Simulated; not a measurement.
Results of a calculation; reference values are marked as such.
Species: Ar+. Configuration: [Ne] 3s2 3p5 (the NIST ground configuration).

Code: a radial shooting solver on a logarithmic mesh with Libxc functionals. Model: non-relativistic Kohn-Sham, r2SCAN, spin-polarised, spherical densities, point nucleus; open shells are filled with parallel spins first; meta-GGA in the generalised Kohn-Sham scheme.

Energy parts (eV):
part                      energy
total                 -14338.317
kinetic                14322.753
electron-nucleus      -33903.963
Hartree                 6071.867
exchange-correlation    -828.974

Orbitals (lengths in bohr, moments of r in powers of bohr; <r^-3> diverges for s and p1/2; r(90%) holds 90 % of the orbital's charge):
| orbital | occ. | eigenvalue (eV) | <r> | <1/r> | r(90%) | <r^-3> |
|---|---|---|---|---|---|---|
| 1s up | 1 | -3136.357 | 0.08621 | 17.54 | 0.154 | - |
| 1s down | 1 | -3136.056 | 0.08621 | 17.54 | 0.154 | - |
| 2s up | 1 | -314.3073 | 0.4146 | 3.542 | 0.646 | - |
| 2s down | 1 | -314.1697 | 0.4147 | 3.541 | 0.646 | - |
| 2p up | 3 | -247.2660 | 0.3766 | 3.447 | 0.623 | 125.1 |
| 2p down | 3 | -246.9536 | 0.3767 | 3.446 | 0.623 | 124.9 |
| 3s up | 1 | -38.2893 | 1.376 | 1.002 | 2.07 | - |
| 3s down | 1 | -36.7916 | 1.385 | 0.9969 | 2.09 | - |
| 3p up | 3 | -23.2101 | 1.543 | 0.8775 | 2.39 | 11.05 |
| 3p down | 2 | -21.8183 | 1.562 | 0.8690 | 2.43 | 10.86 |

The highest occupied level is 3p down at -21.818 eV. Summed over all electrons, <r^2> = 20.06 bohr^2, which gives a Langevin (diamagnetic) susceptibility term of -15.9 x 10^-6 cm^3/mol. The electron density at the nucleus is 3844 e/bohr^3. For comparison, the ionisation energy in NIST's Atomic Spectra Database is 27.630 eV (measured). In exact Kohn-Sham theory the highest level is minus the ionisation energy, but local and semilocal functionals leave it too shallow, through self-interaction and a potential that decays too fast; potentials with the right tail come closer. The density falls to 0.001 e/bohr^3 at r = 3.42 bohr. The spin density at the nucleus is 0.1450 e/bohr^3 (1s -0.2138, 2s 0.1983, 3s 0.1605), a Fermi contact field of 7.6 T.

Timing: the run behind this took 0.09 s on one thread (processor not recorded).
